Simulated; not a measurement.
Values are calculated unless marked as measured or tabulated.
Task: All-electron atom: Lr+ in [Xe] 4f14 5d10 5f14 6s1.5 6p6 7s2 6d0.5 (fractional occupations, a model configuration). Level of theory: scalar-relativistic Kohn-Sham, AM05, spin-polarised, spherical densities, finite nucleus; open shells are filled with parallel spins first (spin-orbit coupling, left out, can overturn this in heavy ions); Fermi nuclear charge, rms radius 5.95 fm (estimated from 0.836 A^(1/3) + 0.57 fm) (a radial shooting solver on a logarithmic mesh with Libxc functionals). Some entries of the table are withheld. Estimate them.

orbital,occ.,eigenvalue (hartree),<r> (bohr),r(max) (bohr)
1s up,1,-5646.732,0.01143,0.006498
1s down,1,-5646.730,0.01143,0.006498
2s up,1,-1105.265,0.04793,0.04018
2s down,1,-1105.263,0.04793,0.04018
2p up,3,-875.8940,0.04635,0.03567
2p down,3,-875.8927,0.04635,0.03567
3s up,1,-289.0146,0.1242,0.1148
3s down,1,-289.0135,0.1242,0.1148
3p up,3,-226.9153,0.1312,0.1206
3p down,3,-226.9142,0.1312,0.1206
3d up,5,-182.1984,0.1202,0.09920
3d down,5,-182.1972,0.1202,0.09920
4s up,1,-78.50865,0.2660,0.2544
4s down,1,-78.50694,0.2660,0.2544
4p up,3,-58.32401,0.2919,0.2779
4p down,3,-58.32210,0.2919,0.2779
4d up,5,-41.28989,0.3013,0.2803
4d down,5,-41.28780,0.3013,0.2803
4f up,7,-24.38638,0.2898,0.2383
4f down,7,-24.38440,0.2897,0.2383
5s up,1,-18.67108,0.5351,0.5140
5s down,1,-18.66773,0.5351,0.5140
5p up,3,-12.11804,0.6103,0.5787
5p down,3,-12.11421,0.6102,0.5787
5d up,5,-6.19380,0.7020,0.6430
5d down,5,-6.18795,0.7016,0.6429
6s up,1,-2.98332,1.168,1.069
6s down,0.5,-2.96625,1.168,1.069
6p up,3,-1.46233,1.487,1.309
6p down,3,-1.44438,1.488,1.309
5f up,7,-0.81726,0.9807,0.7627
5f down,7,-0.80583,0.9787,0.7619
7s up,1,-0.44242,(1),(2)
7s down,1,-0.43053,(3),(4)
6d up,0.5,-0.33130,2.520,1.936
6d down,0,-0.31672,2.550,1.941
7p up,0,-0.22641,4.347,3.767
7p down,0,-0.22029,4.413,3.815

Result: 
(1) 7s up <r> (bohr): 3.098
(2) 7s up r(max) (bohr): 2.717
(3) 7s down <r> (bohr): 3.125
(4) 7s down r(max) (bohr): 2.730

Time and hardware: the calculation behind this took 0.44 s of wall time on one thread (processor not recorded).
